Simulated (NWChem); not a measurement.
System: AlAsH$_{6}$; SMILES of its parts [AlH3].[AsH3]

Here is an NWChem input.

```
start job
memory heap 200 mb stack 900 mb global 1100 mb
geometry units angstroms noautosym nocenter noautoz
  Al    -0.000045     1.930722    -0.184481
  H      0.017369     2.567150     1.284150
  H      1.368208     1.863486    -1.012550
  H     -1.386909     1.867137    -0.981348
  As     0.004387    -0.585121     0.589462
  H     -1.129018    -1.109586     1.438800
  H      1.141822    -1.108241     1.434240
  H      0.002893    -1.687144    -0.443267
end
basis spherical
  * library aug-cc-pvdz
end
dft
  xc b3lyp
  iterations 150
end
property
  response 1 0.0773
end
task dft property
```

Structure relaxed at the PBE0/def2-SVP level.

Field at 589 nm.

Q: Give the results of this calculation. (B3LYP/aug-cc-pVDZ.) Quantities: isotropic polarisability (bohr³); anisotropy (bohr³).

A: 
```
Quantity                          Result
--------------------------------  ------
isotropic polarisability (bohr³)    74.9
anisotropy (bohr³)                  23.5
```
